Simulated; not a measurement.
An input meant for SiB₈ (charge 0, singlet).

```yaml
crystal:
  periodic: [false, false, false]
  atoms:
    - {symbol: Si, position_ang: [1.963339, -2.015286, -6.289663]}
    - {symbol: B, position_ang: [0.801710, -1.149255, -1.847098]}
    - {symbol: B, position_ang: [-2.697057, 4.663769, 4.391234]}
    - {symbol: B, position_ang: [1.557391, -4.012072, 0.456290]}
    - {symbol: B, position_ang: [0.142031, -1.228696, 2.002016]}
    - {symbol: B, position_ang: [-2.082292, 4.603496, 1.083806]}
    - {symbol: B, position_ang: [-0.679900, 1.882253, -0.508947]}
    - {symbol: B, position_ang: [2.314696, -4.412909, -2.840273]}
    - {symbol: B, position_ang: [-1.319897, 1.668700, 3.552635]}
basis:
  gaussian: {orbitals: ANO-RCC-VTZP}
hamiltonian: {xc: {name: r2SCANh}, dispersion: d4}
scf: {lower_state_search: light}
output: {forces: true}
```

```sh
$ dft run in.yaml --threads 4 --pin off --events-out ev --progress --plain --max-ram 8704MiB
```

It prints (some lines left out):

```
Functional definition: r2SCANh
2445 factors; their error is unknown
mean field evaluation 1: about -13210.9597 eV, gradient 7.0e1 eV
mean field evaluation 2: about -12792.2694 eV, gradient 2.0e2 eV
mean field evaluation 4: about -13065.4711 eV, gradient 1.6e2 eV
mean field evaluation 8: about -13252.9516 eV, gradient 5.7e0 eV
mean field evaluation 16: about -13253.9507 eV, gradient 3.3e0 eV
mean field evaluation 32: about -13254.0525 eV, gradient 3.4e-5 eV
mean field evaluation 64: about -13253.8059 eV, gradient 5.6e0 eV
mean field evaluation 96: about -13251.7969 eV, gradient 1.3e1 eV
mean field evaluation 128: about -13253.8230 eV, gradient 5.0e0 eV
mean field -13254.05253211 eV, -487.0774466357 hartree, gradient 2.8e-6 eV, S^2 0.000000; 10 other end points of the search recorded, 0 dependent functions left out
reference -13254.05256027 eV, -487.0774476704 hartree; 27, 27 occupied and 247, 247 virtual orbitals, 2445 factors
Total energy: -13254.16285426 eV, -487.0815008996 hartree
Relativity: scalar
Atom 0 at     1.963339    -2.015286    -6.289663 Å, force    -0.042046    -0.286592     0.873700 eV/Å
Atom 1 at     0.801710    -1.149255    -1.847098 Å, force    -0.011836    -0.100829     0.297706 eV/Å
Atom 2 at    -2.697057     4.663769     4.391234 Å, force     0.446480    -0.667166    -0.969942 eV/Å
Atom 3 at     1.557391    -4.012072     0.456290 Å, force    -0.194108     0.738636    -0.598705 eV/Å
Atom 4 at     0.142031    -1.228696     2.002016 Å, force    -0.003404     0.172326    -0.372720 eV/Å
Atom 5 at    -2.082292     4.603496     1.083806 Å, force     0.184319    -0.702969     0.585510 eV/Å
Atom 6 at    -0.679900     1.882253    -0.508947 Å, force     0.009744    -0.220603     0.446459 eV/Å
Atom 7 at     2.314696    -4.412909    -2.840273 Å, force    -0.338234     0.743462     0.197649 eV/Å
Atom 8 at    -1.319897     1.668700     3.552635 Å, force    -0.050917     0.323736    -0.459657 eV/Å
Dipole moment:    -0.022682    -0.034736     0.203926 e Å
```

(1) Something in this input is off. What?

## Answers

(1) The geometry is stretched to more than twice its size. The run converged. The result belongs to that input, not to the species as meant. The restricted singlet is unstable towards broken spin symmetry in Hartree–Fock (as tested in another run); at RKS r2SCANh-D4/ANO-RCC-VTZP this wasn't settled.

Time and hardware: the run behind this (9 atoms in its input) took 87 s (wall time) on 4 threads of Intel Xeon Platinum 8223CL. The host was shared, and the program was a development build.
